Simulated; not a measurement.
The same path of C2H6AlCl + H2 (12 atoms, charge 0, multiplicity 1) was run 3 times with different band settings. Lost on the way: Al1–C2, H5–H6. Made: Al1–H6, C2–H5.

These are results of RKS PBE-D4/def2-SVP, not measurements.

Relaxed end points:

```xyz
12
Properties=species:S:1:pos:R:3
Al -0.163 0.513 0.166
C 1.657 0.119 0.768
C -0.902 0.068 -1.591
Cl -1.340 1.802 1.418
H -0.924 -1.575 1.025
H -1.313 -1.057 1.449
H 2.350 0.923 0.436
H 1.731 0.069 1.874
H 2.045 -0.833 0.347
H -2.011 0.027 -1.584
H -0.517 -0.901 -1.976
H -0.613 0.844 -2.334
```

```xyz
12
Properties=species:S:1:pos:R:3
Al -1.195 0.285 0.404
C 1.545 -0.327 0.847
C -0.949 0.000 -1.514
Cl -1.156 2.304 1.122
H 0.771 -1.111 0.982
H -1.712 -0.803 1.449
H 1.136 0.699 0.968
H 2.302 -0.474 1.639
H 2.003 -0.426 -0.154
H -1.890 0.247 -2.055
H -0.696 -1.053 -1.758
H -0.158 0.658 -1.930
```

Common settings: optimiser quadratic models (default); start path through a guess of the saddle point; force threshold 0.05 eV/Å; iteration limit 60; end points relaxed.

| run | movable images | climbing image | spring |
| --- | --- | --- | --- |
| 1 | 5 | yes | 5.0 eV/Å² |
| 2 | 5 | yes | 2.0 to 10.0 eV/Å², energy-weighted |
| 3 | 4 | no | 5.0 eV/Å² |

Q: What does each run give, and how far can it be trusted?

A: Run 1: converged after 14 iterations, highest image 1.005 eV above the first end. A vibrational analysis at the climbing image gives one clearly imaginary mode, 1181i cm⁻¹: a first-order saddle point.
Run 2: converged after 11 iterations, highest image 1.005 eV above the first end. Another band between the same ends (5 images) ends at a top of the same energy, where a vibrational analysis finds 1 clearly imaginary mode.
Run 3: converged after 6 iterations, highest image 0.372 eV above the first end. No image climbed, so the highest image needn't sit at the top of the path. A band with more images between the same ends climbed to 1.00 eV, so this one has probably stepped over the top.
The orbitals stay closed-shell, which can raise the energy where a bond breaks towards radicals; this wasn't checked here.

Wall time of the runs: PBE-D4/def2-SVP relaxation (2 runs, 12 atoms), 32 to 47 s each; PBE-D4/def2-SVP vibrational analysis, 70 s; PBE-D4/def2-SVP path search (3 runs, 12 atoms), 47 s to 1.8 min each. They ran on 2 threads of Arm Neoverse V2. Launch command: `dft run input.yaml --threads 2 --pin off --max-ram 3072MiB --backend cpu --events-out ev --progress --plain --runs-dir out`. This isn't a like-for-like benchmark. The hosts were shared, and the program was a development build.
